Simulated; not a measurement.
Input (CCSD(T,full)/cc-pwCVTZ):
A basis named .json is the Basis Set Exchange file of that set.

Input:
```yaml
crystal:
  periodic: [false, false, false]
  atoms:
    - {symbol: C, position_ang: [1.28908202, 0.05065326, -0.02399096]}
    - {symbol: C, position_ang: [0.04829639, -0.16914329, 0.32237893]}
    - {symbol: O, position_ang: [-1.03402321, 0.19774149, -0.43129402]}
    - {symbol: H, position_ang: [2.26967487, -0.13066286, 0.37328434]}
    - {symbol: H, position_ang: [-0.18180107, -0.67394422, 1.26367613]}
    - {symbol: H, position_ang: [-1.83995856, -0.06638461, 0.02306391]}
basis:
  gaussian:
    orbitals: cc-pwCVTZ.json
magnetization: {spin_polarized: true, initial_magnetization: 1}
correlation: {method: ccsd_t, frozen_orbitals: {C: 0, H: 0, O: 0}}
```

Output:

```
Functional definition: HF
integrals: 0.85 GiB planned
1009 factors; integrals over basis functions are off by at most 1.1e-3 eV
mean field: 0.47 GiB planned
mean field evaluation 1: about -4141.7036 eV, gradient 2.2e1 eV
mean field evaluation 2: about -4141.7073 eV, gradient 2.2e1 eV
mean field evaluation 4: about -4144.2005 eV, gradient 3.2e0 eV
mean field evaluation 8: about -4144.3614 eV, gradient 5.7e-1 eV
mean field evaluation 16: about -4144.4179 eV, gradient 1.5e-6 eV
mean field evaluation 32: about -4142.1120 eV, gradient 1.6e0 eV
mean field -4144.41787345 eV, -152.3045476620 hartree, gradient 1.6e-6 eV, S^2 0.928920; 1 other end points of the search recorded, 0 dependent functions left out
determinant -4144.41787345 eV, -152.3045476620 hartree, with singles and doubles -4163.57296674 eV, -153.0084843567 hartree
determinant -4142.22126807 eV, -152.2238239031 hartree, with singles and doubles -4161.45681055 eV, -152.9307170508 hartree
reference -4144.41787345 eV, -152.3045476620 hartree; 12, 11 occupied and 159, 160 virtual orbitals, 1009 factors
second order -18.27573982 eV of doubles, -0.00000000 eV of singles
coupled cluster: 1.57 GiB planned
cycle   1  -19.11449231 eV  change    -4.3e0 eV  update   2.6e-2
cycle   2  -19.18408692 eV  change   -7.0e-2 eV  update   7.1e-3
cycle   3  -19.18361494 eV  change    4.7e-4 eV  update   4.0e-3
cycle   4  -19.18745629 eV  change   -3.8e-3 eV  update   2.1e-3
cycle   5  -19.19083111 eV  change   -3.4e-3 eV  update   1.1e-3
cycle   6  -19.19241312 eV  change   -1.6e-3 eV  update   4.2e-4
cycle   7  -19.19295562 eV  change   -5.4e-4 eV  update   1.6e-4
cycle   8  -19.19311779 eV  change   -1.6e-4 eV  update   7.6e-5
cycle   9  -19.19311773 eV  change    5.7e-8 eV  update   3.5e-5
cycle  10  -19.19311244 eV  change    5.3e-6 eV  update   1.5e-5
coupled cluster: 1.59 GiB planned
perturbative correction -0.67709299 eV, -0.0248827085 hartree
Total energy: -4164.28807888 eV, -153.0347642430 hartree
```

It need not be the lowest isomer of its formula.

The determinant is spin-contaminated: <S^2> is 0.93 against 0.75 for a pure state.
